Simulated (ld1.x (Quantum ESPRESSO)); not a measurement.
**Building the TM potential for Eu (PBE, fully relativistic).**

Input for ld1.x (Quantum ESPRESSO) 7.5:

```
&input
   title='Eu', zed=63., rel=2, dft='PBE', iswitch=3,
   config='[Xe] 4f6 5d1 6s2 6p0', rel_dist='average',
   nld=7, rlderiv=2.40, eminld=-6.0, emaxld=5.0, deld=0.02
 /
 &inputp
   pseudotype=2, tm=.true., lloc=0,
   nlcc=.true., new_core_ps=.true., rcore=0.55,
   file_pseudopw='Eu.UPF', file_wfcaegen='ae.wfc', file_wfcncgen='nc.wfc', file_beta='beta', file_chi='chi'
 /
4
5P  2  1   6.00   0.00  2.20  2.20  0.0
5D  3  2   1.00   0.00  2.05  2.05  0.0
4F  4  3   6.00   0.00  0.80  0.80  0.0
5S  1  0   2.00   0.00  1.50  1.50  0.0
 &test
   configts(1)='4f6 5s2 5p6 5d1 6s2 6p0'
 /
```

Command:

```bash
ld1.x < Eu.in > Eu.out
```

Resulting log (shortened: banner, matrices, multipoles, cross overlaps and the repeated all-electron block are left out):

```
[... start of the log left out ...]
     Fully relativistic calculation: |psi|^2

     Wfc 5P LC norm =  0.99979316 SC norm =  0.00020649 missing  0.00000035

     Wfc 5P LC norm =  0.99981521 SC norm =  0.00018287 missing  0.00000191

     Wfc 5D LC norm =  0.99993346 SC norm =  0.00006619 missing  0.00000036

     Wfc 5D LC norm =  0.99993774 SC norm =  0.00005444 missing  0.00000781

     Wfc 4F LC norm =  0.99949552 SC norm =  0.00050448 missing  0.00000000

     Wfc 4F LC norm =  0.99950484 SC norm =  0.00049458 missing  0.00000058

      Wfc   5P  rcut= 2.186  Using Troullier-Martins method

      Wfc   5P  rcut= 2.186  Using Troullier-Martins method

      Wfc   5D  rcut= 2.028  Using Troullier-Martins method

      Wfc   5D  rcut= 2.028  Using Troullier-Martins method

      Wfc   4F  rcut= 0.804  Using Troullier-Martins method

      Wfc   4F  rcut= 0.804  Using Troullier-Martins method

     ------------------- End of pseudopotential generation -------------------

     Computing logarithmic derivative in   2.40040

 %%%%%%%%%%%%%%%%%%%%%%%%%%%%%%%%%%%%%%%%%%%%%%%%%%%%%%%%%%%%%%%%%%%%%%%%%%%%%%
     Error in routine run_pseudo (1):
     Errors in PS-KS equation
 %%%%%%%%%%%%%%%%%%%%%%%%%%%%%%%%%%%%%%%%%%%%%%%%%%%%%%%%%%%%%%%%%%%%%%%%%%%%%%

     stopping ...
```

The run stopped because the pseudo-atom solver did not find the valence states with the expected number of nodes, which is the usual sign of a ghost state.

The run took about 0.89 s on one core of a shared server CPU.
